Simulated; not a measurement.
Problem. Coherent X-ray form factor from a spherical all-electron density. Method: scalar-relativistic Kohn-Sham, PBE, spin-unpolarised, spherical densities, point nucleus; computed with a radial shooting solver on a logarithmic mesh with Libxc functionals.

sin(theta)/lambda (1/angstrom)  f0 (electrons)
0.05                                    77.733
0.1                                     76.941
0.15                                    75.658
0.2                                     73.935
0.25                                    71.836
0.3                                     69.439
0.4                                     64.068
0.5                                     58.435
0.6                                     53.028
0.8                                     43.907
1                                       37.197
1.25                                    31.005
1.5                                     26.060
2                                       18.833

The species is in the configuration that NIST lists as its ground one. Which atom or ion scatters so?

Solution. The curium ion Cm18+, [Xe] 4f14 5d10. Extrapolating in s^2 from the first two rows gives f0(0) = 78.0, near the electron count 78; among species with that count, the fall with angle is slower the higher Z, and the table is that of Z = 96; from so few rows the species is fixed only to a neighbour or two.

Time and hardware: the run behind this took 0.2 s of wall time on one thread (processor not recorded).
